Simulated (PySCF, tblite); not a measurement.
Isomers of C6H13Si (doublet state), one GFN2-xTB conformer each. Single-point energies are computed at B3LYP/pcH-1 (PySCF, gas phase, no added dispersion term), electronic only. GFN2-xTB treats the open shell by occupation alone, and not every SCF solution was tested for stability.

Task: Rank them by B3LYP/pcH-1 energy, lowest first (kJ/mol).
A. `[CH3:1][C@@H:2]1[CH:3][Si@H:4]([CH3:5])[CH2:6][CH2:7]1` (doublet state) with C1–C2–C3–Si4 -145°, C2–C3–Si4–C5 114°, C3–Si4–C6–C7 23°, Si4–C6–C7–C2 -39°
B. `[CH2:1][C@@H:2]1[CH2:3][CH2:4][Si@H:5]([CH3:6])[CH2:7]1` (doublet state) with H–C1–C2–C3 -149° and 41°, C1–C2–C3–C4 -174°, C2–C3–C4–Si5 38°, C3–C4–Si5–C6 105°, C4–Si5–C7–C2 -15°
C. `[CH3:1][Si:2]([CH3:3])[CH:4]1[CH2:5][CH2:6][CH2:7]1` (doublet state) with C1–Si2–C4–C5 165°, Si2–C4–C5–C6 -103°, C4–C5–C6–C7 -14°, C5–C6–C7–C4 14°, Si2–C4–C7–C6 103°
D. `C/C=[C]\[Si](C)(C)C` [radical]

Result: A (0.0), D (15.7), B (24.1), C (56.9).

As drawn, the highest has a four-membered ring, which the lowest lacks. Neighbours under 21 kJ/mol apart (C[C@@H]1[CH][Si@H](C)CC1 and C/C=[C]\[Si](C)(C)C; C/C=[C]\[Si](C)(C)C and [CH2][C@@H]1CC[Si@H](C)C1) can change places with a better method, another conformer or zero-point energy. GFN2-xTB itself gives, in the same order: 0.0, 139.5, 34.3, 31.4. Both levels put the same isomer lowest; measured from each level's own lowest isomer, the values differ by up to 123.8 kJ/mol (C/C=[C]\[Si](C)(C)C: 139.5 against 15.7).

Task: What happens when harmonic zero-point energies from GFN2-xTB frequencies are added?

Result: 
```csv
SMILES,ZPE (kJ/mol),electronic (kJ/mol),with ZPE (kJ/mol)
C[C@@H]1[CH][Si@H](C)CC1,446.2,0.0,0.0
C/C=[C]\[Si](C)(C)C,438.9,15.7,8.3
[CH2][C@@H]1CC[Si@H](C)C1,442.8,24.1,20.6
C[Si](C)C1CCC1,455.4,56.9,66.1
```

The zero-point energies span 16.5 kJ/mol. The order is unchanged.

Wall times with 20 atoms in the input: PySCF (4 runs), 85 s to 2.2 min each. They ran on one thread of Arm Neoverse V1 or Arm Neoverse V2. Each time covers all that its run computed. The hosts were shared with other jobs, which can slow a run.
